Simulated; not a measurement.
All-electron atom: Ir V in [Xe] 4f14 5d5.

All-electron calculation, Dirac Kohn-Sham, LDA (Slater exchange, Perdew-Wang correlation), spin-unpolarised, spherical densities, point nucleus; open shells are shared between the two j in proportion to 2j + 1. Program: a radial shooting solver on a logarithmic mesh with Libxc functionals.

Energy parts (eV):
total: -485564.16
kinetic: 553394.83
electron-nucleus: -1215652.97
Hartree: 185869.38
exchange-correlation: -9175.40

Orbitals (lengths in bohr, moments of r in powers of bohr):
orbital  occ.  eigenvalue (eV)      <r>
1s1/2       2        -76006.87  0.01744
2s1/2       2        -13326.88  0.07299
2p1/2       2        -12770.97  0.06019
2p3/2       4        -11144.91  0.06850
3s1/2       2        -3152.753   0.1901
3p1/2       2        -2903.394   0.1802
3p3/2       4        -2547.426   0.1955
3d3/2       4        -2130.044   0.1705
3d5/2       6        -2053.064   0.1752
4s1/2       2        -709.1866   0.4234
4p1/2       2        -604.0372   0.4268
4p3/2       4        -519.5900   0.4607
4d3/2       4        -346.9956   0.4720
4d5/2       6        -331.3186   0.4834
4f5/2       6        -111.4751   0.5302
4f7/2       8        -108.3446   0.5378
5s1/2       2        -144.8215   0.9719
5p1/2       2        -111.3532    1.051
5p3/2       4         -97.2097    1.143
5d3/2       2         -51.6877    1.461
5d5/2       3         -50.0865    1.499

The highest occupied level is 5d5/2 at -50.086 eV. The density falls to 0.001 e/bohr^3 at r = 3.17 bohr. For comparison, the ionisation energy in NIST's Atomic Spectra Database is 57 eV (theoretical). In exact Kohn-Sham theory the highest level is minus the ionisation energy, but local and semilocal functionals leave it too shallow, through self-interaction and a potential that decays too fast; potentials with the right tail come closer. Summed over all electrons, <r^2> = 33.19 bohr^2, which gives a Langevin (diamagnetic) susceptibility term of -26.3 x 10^-6 cm^3/mol.

Beside tabulated values, note that spin-unpolarised runs miss the spin-polarisation part of the exchange energy of open shells.

Cost: the run behind this took 0.19 s of wall time on one thread of Intel Xeon Platinum 8488C. The host was shared with other jobs.
